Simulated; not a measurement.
Reactions of `O=C[SiH]([SiH3])Cl`.

Isolated molecules relaxed with PBE0-D4/def2-TZVP; ΔE leaves out vibrations. CCSD(T)/CBS adds triple-zeta CCSD(T) − MP2 to the extrapolated MP2 energy (def2 sets, frozen cores). This one scheme is used for every species. For Ge, Mg outer-core shells are correlated without core-valence functions, which leaves a few kJ/mol of doubt a bond. Scalar relativity is left out up to krypton. One conformer a species, not always the lowest.

```json
{"reaction": "`O=C[SiH]([SiH3])Cl` + `BN([SiH3])C=C` → `B[SiH]([SiH3])Cl` + `C=CN([SiH3])C=O`", "CCSD(T)/CBS(def2) (kJ/mol)": "95"}
{"reaction": "`O=C[SiH]([SiH3])Cl` + `[OH][Mg][Cl]` → `[SiH3][O][Mg][Cl]` + `O=C[SiH2]Cl`", "CCSD(T)/CBS(def2) (kJ/mol)": "-117"}
{"reaction": "`O=C[SiH]([SiH3])Cl` + H–F → `F[SiH]([SiH3])Cl` + `C=O`", "CCSD(T)/CBS(def2) (kJ/mol)": "?"}
{"reaction": "`O=C[SiH]([SiH3])Cl` + CH₃OH → `CO[SiH]([SiH3])Cl` + `C=O`", "CCSD(T)/CBS(def2) (kJ/mol)": "-118"}
{"reaction": "`O=C[SiH]([SiH3])Cl` + `CB(C)O` → `CB(C)OC=O` + `[SiH3][SiH2]Cl`", "CCSD(T)/CBS(def2) (kJ/mol)": "?"}
{"reaction": "`O=C[SiH]([SiH3])Cl` + CH₃NH₂ → `CN[SiH]([SiH3])Cl` + `C=O`", "CCSD(T)/CBS(def2) (kJ/mol)": "-80"}
{"reaction": "`O=C[SiH]([SiH3])Cl` → `O=C[SiH2]Cl` + `[SiH2]`", "CCSD(T)/CBS(def2) (kJ/mol)": "240"}
{"reaction": "`O=C[SiH]([SiH3])Cl` + H₂O → `O=C[SiH](O)Cl` + SiH₄", "CCSD(T)/CBS(def2) (kJ/mol)": "?"}
{"reaction": "`O=C[SiH]([SiH3])Cl` + `O[SiH3]` → `O=C[SiH](Cl)O[SiH3]` + SiH₄", "CCSD(T)/CBS(def2) (kJ/mol)": "-125"}
{"reaction": "`O=C[SiH]([SiH3])Cl` + `[OH][GeH2][O][SiH3]` → `[SiH3][O][GeH2][O][SiH3]` + `O=C[SiH2]Cl`", "CCSD(T)/CBS(def2) (kJ/mol)": "-96"}
```

(1) Fill in the missing values. (Estimate.)

Largest T1 diagnostic: 0.015, for `C=O`.

## Answers

(1) The calculation gave: `O=C[SiH]([SiH3])Cl` + H–F → `F[SiH]([SiH3])Cl` + `C=O`: -145.9 kJ/mol; `O=C[SiH]([SiH3])Cl` + `CB(C)O` → `CB(C)OC=O` + `[SiH3][SiH2]Cl`: -17.4 kJ/mol; `O=C[SiH]([SiH3])Cl` + H₂O → `O=C[SiH](O)Cl` + SiH₄: -103.5 kJ/mol.

Wall times of runs on species here (2 to 13 atoms): PBE0-D4/def2-TZVP relaxation (25 runs), 0.76 to 57 s each on 2 to 8 threads, plus one NVIDIA H100 GPU for one of the runs; PBE0-D4/def2-TZVP vibrational analysis (22 runs), 0.8 s to 6.6 min each on 2 to 8 threads, plus one NVIDIA H100 GPU for one of the runs. They ran on various AMD EPYC, Arm Neoverse and Intel Xeon processors (where recorded). Some hosts and some GPUs were shared with other jobs. The program was a development build.
